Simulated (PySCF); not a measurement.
Isomers of C4H12O2Si2, from PBE0-D3(BJ)/def2-SVP geometry optimisation, gas phase in PySCF 2.14.0. One conformer each, no zero-point energy, no frequencies.

Task: Which isomer lies lowest at this level?
A. `[SiH3:1][O:2][C@@H:3]1[CH2:4][SiH2:5][CH2:6][CH2:7][O:8]1` with Si1–O2–C3–C4 -174°, O2–C3–C4–Si5 -70°, C3–C4–Si5–C6 -43°, C4–Si5–C6–C7 43°, Si5–C6–C7–O8 -55°: A = 2526, B = 960.3, C = 855.1 MHz, dipole 0.38 D
B. `[SiH3:1][O:2][C@H:3]1[CH2:4][O:5][CH2:6][CH2:7][SiH2:8]1` with Si1–O2–C3–C4 152°, O2–C3–C4–O5 -178°, C3–C4–O5–C6 -75°, C4–O5–C6–C7 73°, O5–C6–C7–Si8 -55°: A = 2909, B = 819.5, C = 678.9 MHz, dipole 1.13 D
C. `[SiH3:1][CH2:2][SiH:3]1[O:4][CH2:5][CH2:6][CH2:7][O:8]1` with Si1–C2–Si3–O4 -77°, C2–Si3–O4–C5 115°, Si3–O4–C5–C6 32°, O4–C5–C6–C7 -59°, C5–C6–C7–O8 57°: A = 2232, B = 1001, C = 941.2 MHz, dipole 1.21 D

Result: C. That is `[SiH3]C[SiH]1OCCCO1`, 32.4 kcal/mol below the next.

```
                   SMILES                                              mapped SMILES      E (Eh)  relative (kcal/mol)  relative (kJ/mol)  dipole (D)
      [SiH3]C[SiH]1OCCCO1    [SiH3:1][CH2:2][SiH:3]1[O:4][CH2:5][CH2:6][CH2:7][O:8]1  -888.16939                  0.0                0.0        1.21
[SiH3]O[C@@H]1C[SiH2]CCO1  [SiH3:1][O:2][C@@H:3]1[CH2:4][SiH2:5][CH2:6][CH2:7][O:8]1  -888.11779                 32.4              135.5        0.38
 [SiH3]O[C@H]1COCC[SiH2]1   [SiH3:1][O:2][C@H:3]1[CH2:4][O:5][CH2:6][CH2:7][SiH2:8]1  -888.09404                 47.3              197.8        1.13
```

Cost: 3 timed runs behind this (PBE0-D3(BJ)/def2-SVP geometry optimisation; inputs of 20 atoms) took 4.4 to 5.9 min of wall time each, on one thread of Arm Neoverse N1. The hosts were shared with other jobs, which can slow a run.
